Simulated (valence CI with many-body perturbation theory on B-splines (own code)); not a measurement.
## Rf LXXIII: calculated level list

Calculated by configuration interaction combined with many-body perturbation theory (CI+MBPT): four valence electrons over a frozen Dirac-Fock core [Ar] 3d10, radial functions for each j: 11 s, 11 p, 10 d, 8 f, 5 g, 2 h, with the one-electron correlation potential Σ1, the two-electron term Σ2, the three-electron term Σ3, Breit, model QED; selected CI, second order for the rest, scaled by the run's own slope (own B-spline code, finite nucleus).

The last digits are not significant, and no measured levels were compared; by estimate large intervals hold to a few tenths of a per cent, small ones and those within an open d or f shell to about a per cent. Among the levels kept, up to 610 cm⁻¹ of a level comes from second order outside the variational space, and about a tenth of that is noise between levels of different J, which matters for small intervals.

Levels 91 to 135 of 170, with energies above the lowest level, (4s^2 4p1/2^2) J=0. "Leading %" is the weight of the configuration and term that name the level; weights of strongly mixed levels are sums over their largest components and can fall short. In the jj column 3d3/2^4 stands for four electrons in 3d with j = 3/2. Lifetimes count E1, E2, E3, M1 and M2 decay at the calculated energies, and are blank where another channel may lead or the interval is too uncertain; long ones can be off by a factor of two.

| No. | Configuration | Term | J | E (Ry) | Leading % | g | Leading jj | Lifetime |
| --- | --- | --- | --- | --- | --- | --- | --- | --- |
| 91 | 4s.4p.4d2 | 3D° | 1 | 144.70 | 27 | 0.953 | 4s 4p1/2 4d3/2^2 (99 %) | 48.6 fs |
| 92 | 4s.4p.4d2 | 3D° | 1 | 144.83 | 31 | 0.908 | 4s 4p1/2 4d3/2^2 (96 %) | 39.7 fs |
| 93 | 4s.4p.4d2 | 3D° | 2 | 145.18 | 28 | 1.132 | 4s 4p1/2 4d3/2^2 (95 %) | 30.8 fs |
| 94 | 4p3.4d | 3F° | 4 | 146.90 | 48 | 1.234 | 4p1/2^2 4p3/2 4d5/2 (92 %) | 161 fs |
| 95 | 4p3.4d | 3D° | 2 | 147.50 | 32 | 1.213 | 4p1/2^2 4p3/2 4d5/2 (92 %) | 132 fs |
| 96 | 4p3.4d | 3D° | 3 | 148.54 | 41 | 1.204 | 4p1/2^2 4p3/2 4d5/2 (89 %) | 130 fs |
| 97 | 4s2.4d2 | 3F | 4 | 148.93 | 69 | 1.174 | 4s^2 4d5/2^2 (93 %) | 279 fs |
| 98 | 4p3.4d | 3D° | 1 | 149.05 | 29 | 1.076 | 4p1/2^2 4p3/2 4d5/2 (90 %) | 136 fs |
| 99 | 4s2.4d2 | 1D | 2 | 149.17 | 47 | 1.187 | 4s^2 4d5/2^2 (96 %) | 298 fs |
| 100 | 4s.4p3 | 3P° | 2 | 149.96 | 49 | 1.463 | 4s 4p3/2^3 (97 %) | 89.7 fs |
| 101 | 4s2.4d2 | 1S | 0 | 150.19 | 63 |  | 4s^2 4d5/2^2 (97 %) | 297 fs |
| 102 | 4s.4p.4d2 | 5G° | 3 | 150.70 | 26 | 1.086 | 4s 4p1/2 4d3/2 4d5/2 (80 %) | 465 fs |
| 103 | 4s.4p.4d2 | 5G° | 4 | 150.89 | 22 | 1.061 | 4s 4p1/2 4d3/2 4d5/2 (76 %) | 884 fs |
| 104 | 4s.4p.4d2 | 5D° | 2 | 150.96 | 24 | 1.183 | 4s 4p1/2 4d3/2 4d5/2 (88 %) | 485 fs |
| 105 | 4s.4p.4d2 | 5P° | 1 | 151.21 | 36 | 1.770 | 4s 4p1/2 4d3/2 4d5/2 (96 %) | 497 fs |
| 106 | 4s.4p.4d2 | 3H° | 5 | 151.68 | 23 | 1.097 | 4s 4p1/2 4d3/2 4d5/2 (72 %) | 2.92 ps |
| 107 | 4s.4p3 | 1P° | 1 | 151.78 | 33 | 1.164 | 4s 4p3/2^3 (94 %) | 39.4 fs |
| 108 | 4s.4p.4d2 | 3H° | 4 | 152.08 | 27 | 0.975 | 4s 4p1/2 4d3/2 4d5/2 (83 %) | 436 fs |
| 109 | 4s.4p2.4f | 5G° | 2 | 152.30 | 24 | 0.934 | 4s 4p1/2 4p3/2 4f5/2 (72 %) | 579 fs |
| 110 | 4s.4p2.4f | 5G° | 3 | 152.31 | 25 | 1.037 | 4s 4p1/2 4p3/2 4f5/2 (54 %) | 379 fs |
| 111 | 4s.4p.4d2 | 3G° | 3 | 152.41 | 24 | 1.000 | 4s 4p1/2 4d3/2 4d5/2 (62 %) | 360 fs |
| 112 | 4s.4p2.4f | 5F° | 1 | 152.46 | 69 | 0.286 | 4s 4p1/2 4p3/2 4f5/2 (92 %) | 600 fs |
| 113 | 4s.4p2.4f | 5G° | 4 | 152.81 | 24 | 1.154 | 4s 4p1/2 4p3/2 4f5/2 (58 %) | 143 fs |
| 114 | 4s.4p.4d2 | 5G° | 2 | 152.86 | 10 | 0.972 | 4s 4p1/2 4d3/2 4d5/2 (75 %) | 419 fs |
| 115 | 4s.4p2.4f | 3G° | 4 | 153.06 | 32 | 1.104 | 4s 4p1/2 4p3/2 4f5/2 (77 %) | 195 fs |
| 116 | 4s.4p.4d2 | 3D° | 1 | 153.07 | 45 | 0.919 | 4s 4p1/2 4d3/2 4d5/2 (86 %) | 377 fs |
| 117 | 4s.4p2.4f | 3F° | 3 | 153.08 | 15 | 1.139 | 4s 4p1/2 4d3/2 4d5/2 (52 %) | 100 fs |
| 118 | 4s.4p.4d2 | 3P° | 0 | 153.26 | 49 |  | 4s 4p1/2 4d3/2 4d5/2 (96 %) | 428 fs |
| 119 | 4s.4p2.4f | 3F° | 2 | 153.48 | 16 | 1.144 | 4s 4p1/2 4d3/2 4d5/2 (56 %) | 84.9 fs |
| 120 | 4s.4p.4d2 | 3G° | 3 | 153.99 | 12 | 1.061 | 4s 4p1/2 4d3/2 4d5/2 (68 %) | 51.3 fs |
| 121 | 4s.4p.4d2 | 5S° | 2 | 154.12 | 12 | 1.347 | 4s 4p1/2 4d3/2 4d5/2 (60 %) | 67.4 fs |
| 122 | 4s.4p2.4f | 3F° | 3 | 154.16 | 16 | 1.138 | 4s 4p1/2 4p3/2 4f5/2 (55 %) | 87.6 fs |
| 123 | 4s.4p2.4f | 3H° | 5 | 154.19 | 25 | 1.127 | 4s 4p1/2 4p3/2 4f5/2 (64 %) | 423 fs |
| 124 | 4s.4p2.4f | 3P° | 1 | 154.22 | 30 | 1.129 | 4s 4p1/2 4p3/2 4f5/2 (87 %) | 310 fs |
| 125 | 4s.4p2.4f | 3P° | 0 | 154.29 | 62 |  | 4s 4p1/2 4p3/2 4f5/2 (98 %) | 692 fs |
| 126 | 4s.4p2.4f | 5D° | 4 | 154.45 | 19 | 1.193 | 4s 4p1/2 4d3/2 4d5/2 (36 %) | 87.1 fs |
| 127 | 4s.4p2.4f | 3D° | 2 | 154.57 | 17 | 1.095 | 4s 4p1/2 4d3/2 4d5/2 (54 %) | 67.1 fs |
| 128 | 4s.4p2.4f | 3G° | 3 | 154.57 | 54 | 0.920 | 4s 4p1/2 4p3/2 4f5/2 (83 %) | 91.3 fs |
| 129 | 4s.4p.4d2 | 1P° | 1 | 155.03 | 14 | 1.126 | 4s 4p1/2 4d3/2 4d5/2 (80 %) | 44.7 fs |
| 130 | 4s.4p2.4f | 5F° | 5 | 155.05 | 49 | 1.296 | 4s 4p1/2 4p3/2 4f7/2 (97 %) | 1.21 ps |
| 131 | 4s.4p2.4f | 3F° | 2 | 155.08 | 35 | 0.796 | 4s 4p1/2 4p3/2 4f5/2 (90 %) | 65.4 fs |
| 132 | 4s.4p2.4f | 3H° | 4 | 155.27 | 31 | 1.005 | 4s 4p1/2 4p3/2 4f5/2 (58 %) | 145 fs |
| 133 | 4s.4p2.4f | 3F° | 2 | 155.38 | 34 | 0.927 | 4s 4p1/2 4p3/2 4f5/2 (66 %) | 79.3 fs |
| 134 | 4s.4p2.4f | 3D° | 3 | 155.40 | 39 | 1.188 | 4s 4p1/2 4p3/2 4f7/2 (88 %) | 418 fs |
| 135 | 4s.4p2.4f | 3G° | 4 | 155.59 | 38 | 1.188 | 4s 4p1/2 4p3/2 4f7/2 (54 %) | 193 fs |

Where two levels of one J and parity lie close, their mixing, g and order are uncertain.

Cost: the calculation behind this took 2.5 min (wall time) on one thread of Arm Neoverse V1. The host was shared, so the time is rough.
